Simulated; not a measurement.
Program: an electronic-structure code. Geometries: PBE0-D4/def2-TZVP. ΔE: electronic, gas phase. CCSD(T)/CBS adds triple-zeta CCSD(T) − MP2 to the extrapolated MP2 energy (def2 sets, frozen cores). This one scheme is used for every species. Each species was taken in one conformer, which may not be the lowest. Close contacts that the SMILES don't draw, and that count in the energies: Al···S 2.63 Å in `C[SiH](S)[AlH][OH]`.

Consider the cleavage of the Si–Al bond: `C[SiH](S)[AlH][OH]` + CH₃NH₂ → `CN[SiH](C)S` + `[OH][AlH2]`.

```csv
species,CCSD(T)/CBS(def2) energy (Eh)
`C[SiH](S)[AlH][OH]`,-1046.39940
CH₃NH₂,-95.75281
`CN[SiH](C)S`,-823.14471
`[OH][AlH2]`,-319.03157
```

Problem. Work out ΔE.

Solution. ΔE = (-823.14471) + (-319.03157) − (-1046.39940) − (-95.75281) = -0.02407 Eh = -15.1 kcal/mol.

Largest T1 diagnostic among the species: 0.012.

In def2-TZVPP, CCSD(T) changes the Hartree–Fock value by +6.4 kcal/mol (the triples alone add +1.1 kcal/mol) and MP2 changes it by +4.6 kcal/mol. From PBE to PBE0 (25 % exact exchange), in def2-TZVPP and without D4, ΔE moves by −2.0 kcal/mol.

Wall-clock times of runs on species here (5 to 14 atoms): PBE0-D4/def2-TZVPP single point (4 runs), 0.7 to 4.3 s each; CCSD(T)/def2-TZVPP single point (4 runs), 2.9 s to 14 min each. They ran on 2 to 4 threads of Arm Neoverse V1 or Arm Neoverse V2 (where recorded). Some hosts were shared with other jobs. The program was a development build.
